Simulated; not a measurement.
Computed with an electronic-structure code on PBE0-D4/def2-TZVP structures; ΔE is electronic, products minus reactants. CBS: MP2 limit from def2 TZ/QZ plus the TZ coupled-cluster correction, frozen cores. DFT in def2-TZVPP. Each species was taken in one conformer, which may not be the lowest.

Consider the isomerisation: `CC(O)(F)[SiH2]F` → `OC[SiH](F)CF`.

`CC(O)(F)[SiH2]F`:

```xyz
12

C     0.947   -0.079   -1.014
C    -0.340   -0.268   -0.252
O    -1.410    0.378   -0.833
F    -0.605   -1.656   -0.230
Si   -0.288    0.226    1.590
F     0.174    1.755    1.692
H     0.820   -0.435   -2.042
H     1.759   -0.646   -0.557
H     1.218    0.978   -1.034
H    -1.370    0.265   -1.791
H     0.726   -0.604    2.280
H    -1.631    0.086    2.191
```

`OC[SiH](F)CF`:

Z-matrix (Å, degrees):
```
C
Si 1 1.875
O 1 1.424 2 110.3
H 1 1.094 2 109.4 3 -117.1
H 1 1.099 2 112.0 3 125.3
C 2 1.885 1 110.7 3 63.2
F 2 1.610 1 106.4 3 -52.6
H 2 1.485 1 113.1 3 -171.7
H 3 0.961 1 108.3 2 62.2
F 6 1.396 2 107.6 1 67.9
H 6 1.095 2 111.4 1 -50.6
H 6 1.094 2 112.7 1 -172.6
```

Question: Is it downhill or uphill in electronic energy at CCSD(T)/CBS, and by how much? (Best estimate.)

Answer: Computed: Uphill: ΔE = +37.2 kJ/mol.

Question: What do these levels give: r2SCAN-D4, B2PLYP, r2SCAN, SCS-MP2/def2-TZVPP, HF/def2-QZVPP, HF/CBS(def2)? (Best estimate.)

Answer: Computed: r2SCAN-D4 39.6, B2PLYP 35.6, r2SCAN 39.5, SCS-MP2/def2-TZVPP 37.9, HF/def2-QZVPP 35.6, HF/CBS(def2) 35.5 kJ/mol.

Largest T1 diagnostic among the species: 0.012.

Wall-clock times of runs on species here (12 atoms): PBE0-D4/def2-TZVPP single point (2 runs), 3.1 to 4.2 s each; MP2/def2-QZVPP single point (2 runs), 27 to 35 s each; PBE0-D4/def2-TZVP relaxation (2 runs), 33 to 39 s each; CCSD(T)/def2-TZVPP single point (2 runs), 4 to 6.9 min each. They ran on 4 threads of Arm Neoverse V2 or Intel Xeon Platinum 8488C. The hosts were shared, so the times are rough. The program was a development build.
